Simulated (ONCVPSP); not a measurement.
## LDA (Perdew-Wang 92) ONCV dataset for iridium, scalar-relativistic all-electron reference.

Input for ONCVPSP 4.0.1:

```
# ATOM AND REFERENCE CONFIGURATION
# atsym  z   nc   nv     iexc    psfile
  Ir 77.00   12    1  -001012      upf
#
#   n    l    f
    1    0    2.00
    2    0    2.00
    2    1    6.00
    3    0    2.00
    3    1    6.00
    3    2   10.00
    4    0    2.00
    4    1    6.00
    4    2   10.00
    4    3   14.00
    5    0    2.00
    5    1    6.00
    5    2    6.00
#
# PSEUDOPOTENTIAL AND OPTIMIZATION
# lmax
    2
#
#   l,   rc,      ep,       ncon, nbas, qcut
    0    1.35    0.08    4    7    5.70
    1    1.70    0.23    4    7    4.50
    2    1.80    0.00    4    8    8.70
#
# LOCAL POTENTIAL
# lloc, lpopt,  rc(5),   dvloc0
    4    5    1.00    3.00
#
# VANDERBILT-KLEINMAN-BYLANDER PROJECTORs
# l, nproj, debl
    0    2    2.20
    1    3    3.40
    2    2    2.80
#
# MODEL CORE CHARGE
# icmod, fcfact, rcfact
    0    0.00    0.00
#
# LOG DERIVATIVE ANALYSIS
# epsh1, epsh2, depsh
   -3.00    5.00    0.02
#
# OUTPUT GRID
# rlmax, drl
    6.00    0.01
#
# TEST CONFIGURATIONS
# ncnf
    4
# nvcnf
#   n    l    f
    2
    5    2    7.00
    6    0    2.00
#
    2
    5    2    7.00
    6    0    1.00
#
    1
    5    2    7.00
#
    2
    5    2    8.00
    6    0    1.00
#
```

Command:

```bash
oncvpsp.x < Ir.dat > Ir.out
```

Resulting log (shortened: citation, most of the input echo, consistency checks and plot data are left out):

```
ONCVPSP  (Optimized Norm-Conservinng Vanderbilt PSeudopotential)
scalar-relativistic version 4.0.1

#   n    l    f        energy (Ha)
    1    0    2.00    -2.7969369E+03
    2    0    2.00    -4.9029433E+02
    2    1    6.00    -4.2622747E+02
    3    0    2.00    -1.1556051E+02
    3    1    6.00    -9.6831618E+01
    3    2   10.00    -7.6191089E+01
    4    0    2.00    -2.5550865E+01
    4    1    6.00    -1.9406565E+01
    4    2   10.00    -1.1862489E+01
    4    3   14.00    -3.4705119E+00
    5    0    2.00    -4.7760837E+00
    5    1    6.00    -3.1733552E+00
    5    2    6.00    -1.3667608E+00

Reference configufation results
  iterations    21
  all-electron total energy (Ha)   -1.78153327D+04

Begin loop to  construct optimized pseudo wave functions
and semi-local pseudopoentials for all angular momenta

   Wellstate for l =  0  n =  8
     eigenvalue =   0.0800
     asymptotic potential =   0.5800
     half-point radius =  5.9989

   Wellstate for l =  0  n =  8
     eigenvalue =   2.2800
     asymptotic potential =   2.7800
     half-point radius =  2.6494

Calculating optimized projector #   1

 for l=   0

    Fraction of norm inside rc  0.017380
    Optimizing pswf for qcut=   5.71 a_B^-1,  ecut=  16.28 Ha

optimize: ERROR ps0norm > uunorm, code will stop
```

The run stopped because the continuity conditions at rc already need more norm inside rc than the all-electron wave has, so norm conservation cannot be met.

The run took about 0.47 s on one core of a shared server CPU.
